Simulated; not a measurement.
Q: These are the eigenvalues of the occupied orbitals of an atom or ion with whole-number occupations (eV). Method: scalar-relativistic Kohn-Sham, BLYP, spin-polarised, spherical densities, finite nucleus; Fermi nuclear charge, rms radius of each element as measured or else 0.836 A^(1/3) + 0.57 fm; computed with a radial shooting solver on a logarithmic mesh with Libxc functionals.

| orbital | eigenvalue |
|---|---|
| 1s down | -155571.7 |
| 1s up | -155571.7 |
| 2s up | -31877.05 |
| 2s down | -31876.93 |
| 2p up | -25623.85 |
| 2p down | -25623.72 |
| 3s up | -9610.729 |
| 3s down | -9607.650 |
| 3p up | -7913.472 |
| 3p down | -7910.033 |
| 3d up | -6700.409 |
| 3d down | -6697.695 |
| 4s up | -3790.158 |
| 4s down | -3785.538 |
| 4p up | -3222.430 |
| 4p down | -3218.244 |
| 4d up | -2752.282 |
| 4d down | -2748.148 |
| 4f up | -2302.896 |
| 4f down | -2298.023 |

Which element is it, and in what charge state? The configuration may be excited. Open shells, if any, are filled with parallel spins first.

A: Z = 103, lawrencium, charge +45: Lr45+ in [Kr] 4d10 4f12. The list shows which subshells hold electrons but not how many an open one holds; the 1s level, -5717.2 hartree, gives Z - s = 106.9 by -(Z - s)^2/2, which with screening and relativity narrows Z to a few neighbours, and the depths of the outer levels then fix element, charge and occupations together.

Timing: the calculation behind this took 0.2 s (wall time) on one thread (processor not recorded).
